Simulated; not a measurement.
Input (CCSDT(Q)/cc-pV(D+d)Z): A basis named .json is the Basis Set Exchange file of that set.

Input:
```yaml
crystal:
  periodic: [false, false, false]
  atoms:
    - {symbol: B, position_ang: [0.95033417, -0.23182255, -0.08930760]}
    - {symbol: H, position_ang: [1.35137478, -1.21628269, 0.45617013]}
    - {symbol: H, position_ang: [1.73673404, 0.64717711, -0.28029484]}
    - {symbol: Cl, position_ang: [-0.20012503, -0.54442174, -1.48225388]}
    - {symbol: S, position_ang: [-0.15040897, 0.60493304, 1.45194536]}
    - {symbol: H, position_ang: [-0.83141309, 1.54267534, 0.76701002]}
    - {symbol: H, position_ang: [-1.19969740, -0.23821603, 1.47084282]}
basis:
  gaussian:
    orbitals: cc-pV_D+d_Z.json
magnetization: {spin_polarized: false}
correlation: {method: ccsdt_q, electrons: outside_noble_gas}
```

Output:

```
Functional definition: HF
integrals: 0.10 GiB planned
1537 factors; integrals over basis functions are off by at most 1.8e-7 eV
mean field: 0.35 GiB planned
mean field evaluation 1: about -24055.3104 eV, gradient 1.8e1 eV
mean field evaluation 2: about -24055.3659 eV, gradient 1.8e1 eV
mean field evaluation 4: about -24056.7812 eV, gradient 1.8e0 eV
mean field evaluation 8: about -24056.7985 eV, gradient 9.4e-2 eV
mean field evaluation 16: about -24056.7344 eV, gradient 3.8e-1 eV
mean field -24056.79854538 eV, -884.0710402590 hartree, gradient 6.2e-6 eV, S^2 0.000000; 0 other end points of the search recorded, 0 dependent functions left out
11 core orbitals not correlated
reference -24056.79854538 eV, -884.0710402590 hartree; 10, 10 occupied and 59, 59 virtual orbitals, 1537 factors
second order -10.54908925 eV of doubles, -0.00000000 eV of singles
coupled cluster: 1.87 GiB planned
cycle   1  -11.52195159 eV  change   -9.7e-1 eV  update   8.6e-2
cycle   2  -12.09053361 eV  change   -5.7e-1 eV  update   3.3e-2
cycle   3  -12.24092937 eV  change   -1.5e-1 eV  update   1.6e-2
cycle   4  -12.22355746 eV  change    1.7e-2 eV  update   4.1e-3
cycle   5  -12.22288213 eV  change    6.8e-4 eV  update   2.1e-3
cycle   6  -12.22384810 eV  change   -9.7e-4 eV  update   7.1e-4
cycle   7  -12.22367426 eV  change    1.7e-4 eV  update   3.5e-4
cycle   8  -12.22360341 eV  change    7.1e-5 eV  update   1.3e-4
cycle   9  -12.22366428 eV  change   -6.1e-5 eV  update   5.6e-5
cycle  10  -12.22369604 eV  change   -3.2e-5 eV  update   2.1e-5
cycle  11  -12.22366692 eV  change    2.9e-5 eV  update   8.7e-6
cycle  12  -12.22366479 eV  change    2.1e-6 eV  update   4.0e-6
cycle  13  -12.22366583 eV  change   -1.0e-6 eV  update   1.3e-6
perturbative correction -0.02127627 eV, -0.0007818883 hartree
Total energy: -24069.04348748 eV, -884.5210335811 hartree
```
